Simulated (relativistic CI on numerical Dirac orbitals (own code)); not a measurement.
## What each ingredient does to the levels of Es LV

Base calculation: Dirac-Coulomb-Breit CI, KLI orbitals optimised for each configuration, model QED (radiative potential, 1s self-energy scaled to tabulated hydrogen-like ionisation energies), unscaled Slater integrals.

Configurations in the expansion (outside the closed core [Ar] 3d10): 4s2 4p6 4d9, 4s2 4p6 4d8 4f, 4s2 4p5 4d10, 4s2 4p5 4d9 4f, 4s 4p6 4d10, 4s 4p6 4d9 4f, 4s2 4p6 4d8 5s, 4s2 4p6 4d7 4f 5s, 4s2 4p6 4d8 5p, 4s2 4p6 4d8 5d, 4s2 4p5 4d9 5s. Double excitations out of closed p, d and f shells are left out; levels of such configurations are missing from the list, as are those of other unlisted configurations, and high levels can miss mixing partners.

Variants: (1) only the first 3 configurations. Shifts of the energy above 4s2 4p6 4d9 2D_5/2, in eV, for the lowest level and the first level of each name with at least 55 % of one term (blank where a level changes its place among those of its configuration and J or its character, or is not in the variant):

```csv
Level,Base,Δ(1)
4s2 4p6 4d9 2D_5/2,0.000,0.000
4s2 4p6 4d9 2D_3/2,80.577,-0.319
4s2 4p6 4d8 4f 4I°_15/2,339.383,-2.001
4s2 4p6 4d8 4f 4H°_13/2,342.880,-1.938
4s2 4p6 4d8 4f 4F°_3/2,389.805,
4s2 4p6 4d8 4f 4I°_11/2,397.122,-1.994
4s2 4p6 4d8 4f 2K°_13/2,400.644,-2.000
4s2 4p6 4d8 4f 2I°_11/2,413.733,-1.988
4s2 4p6 4d8 4f 4I°_13/2,420.015,-1.986
4s2 4p6 4d8 4f 2K°_15/2,423.940,-2.000
```

At this charge energies of transitions that change n are usually good to better than 1 %, and those within a shell (Δn = 0) to a few per cent.

Ionisation energy from the two ground configurations alone: base 3369.53 eV. The NIST ASD value (theoretical) is 3370 eV.

LS names give the leading component of a level, which can be under half, so a name can repeat, a term be missing and a line seem to break the LS rules.

Time and hardware: of two timed runs behind this, the shorter needed 0.24 s of wall time and the longer 1.2 s, on one thread of Arm Neoverse N1. The hosts were shared, so the times are rough.
